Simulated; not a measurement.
Reactions of B2H4 (`BB`).

Program: an electronic-structure code. Geometries: PBE0-D4/def2-TZVP. ΔE: electronic, gas phase. CCSD(T)/CBS adds triple-zeta CCSD(T) − MP2 to the extrapolated MP2 energy (def2 sets, frozen cores). This one scheme is used for every species. One conformer a species, not always the lowest. Close contacts that the SMILES don't draw, and that count in the energies: H···Al 2.02 Å in `B[NH][Al]([F])[SH]`.

```csv
reaction,CCSD(T)/CBS(def2) (eV)
`BB` + HCl → `BCl` + BH₃,-0.99
`BB` + `C[SiH](O)F` → `BO[SiH](C)F` + BH₃,-1.41
`BB` + H–F → `BF` + BH₃,-1.45
`BB` + trisilane → `B[SiH2][SiH2][SiH3]` + BH₃,?
`BB` + `CC(O)[SiH3]` → `BOC(C)[SiH3]` + BH₃,-1.57
`BB` + `[SiH3]S` → `BS[SiH3]` + BH₃,-0.97
`BB` + `N[SiH2]CO` → `BN[SiH2]CO` + BH₃,?
`BB` + `CC(C)N` → `BNC(C)C` + BH₃,-1.62
`BB` + `[CH3][Al]([CH3])[NH2]` → `B[NH][Al]([CH3])[CH3]` + BH₃,?
`BB` + `[NH2][Al]([F])[SH]` → `B[NH][Al]([F])[SH]` + BH₃,-1.28
```

Q: Fill in the missing values. (An estimate is asked.)

A: The calculation gave: `BB` + trisilane → `B[SiH2][SiH2][SiH3]` + BH₃: +0.14 eV; `BB` + `N[SiH2]CO` → `BN[SiH2]CO` + BH₃: -1.39 eV; `BB` + `[CH3][Al]([CH3])[NH2]` → `B[NH][Al]([CH3])[CH3]` + BH₃: -1.37 eV.

Largest T1 diagnostic: 0.014, for `B[SiH2][SiH2][SiH3]`.

Wall times of runs on species here (2 to 15 atoms): PBE0-D4/def2-TZVP relaxation (22 runs), 0.65 to 86 s each; PBE0-D4/def2-TZVP vibrational analysis (18 runs), 1.2 s to 3.1 min each. They ran on 2 to 4 threads of various AMD EPYC, Arm Neoverse and Intel Xeon processors (where recorded). Some hosts were shared with other jobs. The program was a development build.
